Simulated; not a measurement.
`N[SiH](F)Cl` + `N=C=O` → `O=C=N[SiH](F)Cl` + NH₃  (ligand exchange at the Si–N bond)

Calculated with an electronic-structure code (gas phase, PBE0-D4/def2-TZVP geometries, no zero-point term in ΔE). CCSD(T)/CBS adds triple-zeta CCSD(T) − MP2 to the extrapolated MP2 energy (def2 sets, frozen cores). This one scheme is used for every species. Functionals use def2-TZVPP. B3LYP here is the variant with VWN-RPA as its local correlation; programs differ in this. HSE06 is defined as in plane-wave codes. One conformer a species, not always the lowest.

`N[SiH](F)Cl`:

Cartesian coordinates in Å:
```
N -0.203 0.785 -0.701
Si 0.131 -0.528 0.301
F -1.119 -1.059 1.134
Cl 1.506 0.071 1.682
H -0.238 1.729 -0.356
H -0.693 0.674 -1.574
H 0.616 -1.673 -0.486
```

`N=C=O`:

```xyz
4

N     0.454   -0.480   -0.387
C    -0.460    0.131    0.115
O    -1.423    0.628    0.530
H     1.429   -0.279   -0.258
```

`O=C=N[SiH](F)Cl`:

```xyz
7

O    -2.735   -0.303   -1.167
C    -1.735   -0.031   -0.649
N    -0.723    0.292   -0.093
Si    0.875    0.140    0.423
F     1.740    1.231   -0.325
Cl    1.606   -1.691   -0.057
H     0.973    0.362    1.868
```

NH₃:

Cartesian coordinates in Å:
```
N 0.016 0.033 0.279
H -0.868 0.363 -0.087
H 0.746 0.543 -0.202
H 0.106 -0.939 0.009
```

| level | ΔE (kJ/mol) | difference from CCSD(T)/CBS |
| --- | --- | --- |
| LDA (SPW92) | -19.3 | 10.8 |
| PBE-D4 | -25.6 | 4.5 |
| revPBE-D4 | -27.0 | 3.1 |
| BLYP-D4 | -28.5 | 1.6 |
| r2SCAN-D4 | -28.0 | 2.1 |
| B97M-V | -31.8 | -1.7 |
| PBE0-D4 | -28.2 | 1.9 |
| B3LYP-D4 | -30.2 | -0.1 |
| r2SCANh-D4 | -28.6 | 1.5 |
| HSE06-D4 | -28.3 | 1.8 |
| BHLYP-D4 | -33.1 | -3.0 |
| CAM-B3LYP-D4 | -28.2 | 1.9 |
| ωB97X-V | -27.3 | 2.8 |
| ωB97M-V | -26.8 | 3.3 |
| B2PLYP | -29.6 | 0.5 |
| PBE-QIDH | -30.0 | 0.1 |
| PBE | -24.2 | 5.9 |
| revPBE | -25.8 | 4.3 |
| BLYP | -26.4 | 3.7 |
| r2SCAN | -27.4 | 2.7 |
| PBE0 | -26.8 | 3.3 |
| B3LYP | -28.1 | 2.0 |
| r2SCANh | -27.9 | 2.2 |
| HSE06 | -26.9 | 3.2 |
| BHLYP | -31.0 | -0.9 |
| CAM-B3LYP | -26.6 | 3.5 |
| LC-ωPBE | -24.4 | 5.7 |
| RPA@PBE/def2-TZVPP | -30.1 | 0.0 |
| HF/def2-SVP | -38.1 | -8.0 |
| CCSD(T)/def2-SVP | -31.2 | -1.1 |
| HF/def2-TZVPP | -36.4 | -6.3 |
| MP2/def2-TZVPP | -32.7 | -2.6 |
| SCS-MP2/def2-TZVPP | -32.9 | -2.8 |
| CCSD/def2-TZVPP | -31.2 | -1.1 |
| CCSD(T)/def2-TZVPP | -30.6 | -0.5 |
| HF/def2-QZVPP | -36.8 | -6.7 |
| MP2/def2-QZVPP | -32.5 | -2.4 |
| SCS-MP2/def2-QZVPP | -32.6 | -2.5 |
| MP2/CBS(def2) | -32.1 | -2.0 |
| CCSD/CBS(def2) | -30.6 | -0.5 |
| CCSD(T)/CBS | -30.1 | 0 |

Task: What do rigid-rotor, harmonic-oscillator terms from PBE0-D4/def2-TZVP frequencies (298.15 K, 1 bar) make of the CCSD(T)/CBS value? (Estimate.)

Result: The calculation gave: ΔZPE = +3.5 kJ/mol, ΔH = -24.9 kJ/mol, ΔS = 0 J/(mol·K), ΔG = -25.0 kJ/mol. Modes under 50 cm⁻¹ make the entropy rough.

Largest T1 diagnostic among the species: 0.018.

From BLYP to BHLYP (50 % exact exchange), in def2-TZVPP and without D4, ΔE moves by −4.6 kJ/mol. Leaving LDA and LC-ωPBE aside and taking each functional with its dispersion term where it has one, the values spread over 7.6 kJ/mol, from BHLYP-D4 to PBE-D4. LDA lies +4.9 kJ/mol from PBE without D4. In def2-TZVPP, CCSD(T) changes the Hartree–Fock value by +5.8 kJ/mol (the triples alone add +0.6 kJ/mol) and MP2 changes it by +3.7 kJ/mol.

CCSD(T)/CBS has its own doubt, a few kJ/mol and more with outer-core shells, so smaller differences from it don't rank the levels.

Wall-clock times of runs on species here (4 to 7 atoms): LC-wPBE/def2-TZVPP single point, 0.75 s on 2 threads; CCSD(T)/def2-SVP single point (4 runs), 0.51 to 4.6 s each on 2 to 4 threads; B3LYP-D4/def2-TZVPP single point (4 runs), 0.83 to 6.5 s each on 2 to 4 threads; r2SCANh-D4/def2-TZVPP single point (4 runs), 1.2 to 9 s each on 2 to 4 threads; CCSD(T)/def2-QZVPP single point (2 runs), 10 to 28 s each on 2 threads; PBE0-D4/def2-TZVP vibrational analysis (4 runs), 7.5 s to 2.3 min each on 2 to 4 threads. The processor was AMD EPYC 7R13 (where recorded). Some hosts were shared, and the program was a development build.
